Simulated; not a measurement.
The francium ion Fr65+, 22 electrons, occupied as [Ar] 3d4 (the NIST ground configuration).

Method: non-relativistic Kohn-Sham, PBE, spin-polarised, spherical densities, point nucleus; open shells are filled with parallel spins first (spin-orbit coupling, left out, can overturn this in heavy ions); relativity is left out, which matters for an element this heavy; computed with a radial shooting solver on a logarithmic mesh with Libxc functionals.

Energy parts (hartree):
| part | energy |
|---|---|
| total | -18114.1331 |
| kinetic | 18112.9975 |
| electron-nucleus | -38194.8453 |
| Hartree | 2188.9551 |
| exchange-correlation | -221.2404 |

Orbitals (lengths in bohr, moments of r in powers of bohr; <r^-3> diverges for s and p1/2):
| orbital | occ. | eigenvalue (hartree) | <r> | <r^-3> |
|---|---|---|---|---|
| 1s up | 1 | -3459.689 | 0.01739 | - |
| 1s down | 1 | -3459.675 | 0.01739 | - |
| 2s up | 1 | -731.8128 | 0.07247 | - |
| 2s down | 1 | -730.7249 | 0.07241 | - |
| 2p up | 3 | -713.7142 | 0.06115 | 23870 |
| 2p down | 3 | -712.9368 | 0.06108 | 23920 |
| 3s up | 1 | -288.4104 | 0.1730 | - |
| 3s down | 1 | -287.5333 | 0.1733 | - |
| 3p up | 3 | -280.8131 | 0.1633 | 6032 |
| 3p down | 3 | -279.8272 | 0.1636 | 5989 |
| 3d up | 4 | -268.0891 | 0.1405 | 1099 |
| 3d down | 0 | -266.7426 | 0.1408 | 1095 |

The highest occupied level is 3d up at -7295.1 eV. The electron density at the nucleus is 4.73e+05 e/bohr^3.

Cost: the run behind this needed 0.1 s of wall time on one thread (processor not recorded).
